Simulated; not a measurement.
Values are calculated unless marked as measured or tabulated.
Species: Zn2+. Configuration: [Ar] 3d10.

Code: a radial shooting solver on a logarithmic mesh with Libxc functionals. Model: scalar-relativistic Kohn-Sham, HCTH/407, spin-polarised, spherical densities, point nucleus.

Energy parts (hartree):
total: -1796.16207
kinetic: 1824.48647
electron-nucleus: -4307.40345
Hartree: 759.16204
exchange-correlation: -72.40713

Orbitals (lengths in bohr, moments of r in powers of bohr; r(max) is where P^2 peaks):
[
 {"orbital": "1s", "occ.": "2", "eigenvalue (hartree)": "-350.6550", "r(max)": "0.03294", "<1/r>": "30.20", "<r^4>": "0.00002990"},
 {"orbital": "2s", "occ.": "2", "eigenvalue (hartree)": "-43.38001", "r(max)": "0.1893", "<1/r>": "6.588", "<r^4>": "0.006321"},
 {"orbital": "2p", "occ.": "6", "eigenvalue (hartree)": "-37.74858", "r(max)": "0.1520", "<1/r>": "6.466", "<r^4>": "0.004674"},
 {"orbital": "3s", "occ.": "2", "eigenvalue (hartree)": "-5.54130", "r(max)": "0.5884", "<1/r>": "2.087", "<r^4>": "0.4682"},
 {"orbital": "3p", "occ.": "6", "eigenvalue (hartree)": "-3.86095", "r(max)": "0.5924", "<1/r>": "1.934", "<r^4>": "0.6343"},
 {"orbital": "3d", "occ.": "10", "eigenvalue (hartree)": "-1.15403", "r(max)": "0.5659", "<1/r>": "1.542", "<r^4>": "2.637"},
 {"orbital": "4s", "occ.": "0", "eigenvalue (hartree)": "-0.84379", "r(max)": "1.919", "<1/r>": "0.5797", "<r^4>": "49.93"},
 {"orbital": "4p", "occ.": "0", "eigenvalue (hartree)": "-0.57688", "r(max)": "2.350", "<1/r>": "0.4722", "<r^4>": "106.8"}
]

The highest occupied level is 3d at -31.403 eV. Summed over all electrons, <r^2> = 15.05 bohr^2, which gives a Langevin (diamagnetic) susceptibility term of -11.9 x 10^-6 cm^3/mol. For comparison, the ionisation energy in NIST's Atomic Spectra Database is 39.723 eV (measured). In exact Kohn-Sham theory the highest level is minus the ionisation energy, but local and semilocal functionals leave it too shallow, through self-interaction and a potential that decays too fast; potentials with the right tail come closer.

The run behind this needed 0.22 s (wall time) on one thread (processor not recorded).
